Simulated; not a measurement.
Reactions of CH₃AlCl₂Se (`C[Se][Al]([Cl])[Cl]`).

Computed with an electronic-structure code on PBE0-D4/def2-TZVP structures; ΔE is electronic, products minus reactants. CCSD(T)/CBS adds triple-zeta CCSD(T) − MP2 to the extrapolated MP2 energy (def2 sets, frozen cores). This one scheme is used for every species. Functionals use def2-TZVPP. B3LYP here is the variant with VWN-RPA as its local correlation; programs differ in this. Elements past krypton have def2 core potentials. For As, Hf, I, Se outer-core shells are correlated without core-valence functions, which leaves a few kJ/mol of doubt a bond. Scalar relativity is left out up to krypton. Each species was taken in one conformer, which may not be the lowest.

```
                                                                                                 reaction  PBE0-D4 (kcal/mol)  B2PLYP (kcal/mol)  B3LYP-D4 (kcal/mol)  CCSD(T)/CBS(def2) (kcal/mol)
                                         `C[Se][Al]([Cl])[Cl]` + SiH₄ → `[SiH3][Al]([Cl])[Cl]` + `C[SeH]`                23.3               25.2                 24.9                          25.8
                                `C[Se][Al]([Cl])[Cl]` + `CO[SiH2]F` → `CO[SiH](F)[Se]C` + `[Cl][AlH][Cl]`                12.0               13.0                 12.3                          12.7
                              `C[Se][Al]([Cl])[Cl]` + `[SiH3][SeH]` → `C[Se][Se][SiH3]` + `[Cl][AlH][Cl]`                22.7               22.7                 21.2                          23.4
                                              `C[Se][Al]([Cl])[Cl]` + HI → `[Cl][Al]([Cl])[I]` + `C[SeH]`                -6.5               -7.1                 -6.1                          -7.0
                                       `C[Se][Al]([Cl])[Cl]` + `[AsH3]` → `C[Se][AsH2]` + `[Cl][AlH][Cl]`                19.3               18.6                 18.3                          20.0
                                        `C[Se][Al]([Cl])[Cl]` + `O=CBF` → `C[Se][Al]([F])[Cl]` + `O=CBCl`                 6.6                6.1                  6.3                           6.3
                                                 `C[Se][Al]([Cl])[Cl]` + PH₃ → `C[Se]P` + `[Cl][AlH][Cl]`                22.4               22.3                 22.1                          23.2
`C[Se][Al]([Cl])[Cl]` + `[NH2][Hf]([Cl])([Cl])[Cl]` → `[NH2][Al]([Cl])[Cl]` + `C[Se][Hf]([Cl])([Cl])[Cl]`                 0.2               -1.1                 -0.2                          -1.3
                                        `C[Se][Al]([Cl])[Cl]` + CH₃NH₂ → `C[NH][Al]([Cl])[Cl]` + `C[SeH]`                 6.5                4.0                  4.4                           5.5
                `C[Se][Al]([Cl])[Cl]` + `[CH2]1[AlH][AlH]1` → `C[CH]1[AlH][AlH]1` + `[Cl][Al]([Cl])[SeH]`                 0.1                0.8                  1.0                           0.9
```

Largest T1 diagnostic: 0.016, for `O=CBCl`.

Wall times of runs on species here (2 to 13 atoms): PBE0-D4/def2-TZVPP single point (26 runs), 0.35 to 67 s each on 2 to 4 threads, plus one NVIDIA H100 GPU for one of the runs; B3LYP-D4/def2-TZVPP single point (26 runs), 0.4 s to 2.8 min each on 2 to 4 threads, plus one NVIDIA H100 GPU for one of the runs; CCSD(T)/def2-TZVPP single point (25 runs), 0.8 s to 4.2 min each on 2 to 4 threads, plus one NVIDIA H100 GPU for 2 of the runs; PBE0-D4/def2-TZVP relaxation (26 runs), 1.4 s to 4.8 min each on 2 to 4 threads, plus one NVIDIA H100 GPU for 2 of the runs; PBE0-D4/def2-TZVP vibrational analysis (24 runs), 3.6 s to 3.5 min each on 2 to 4 threads. They ran on various AMD EPYC, Arm Neoverse and Intel Xeon processors (where recorded). Some hosts and some GPUs were shared, and the program was a development build.
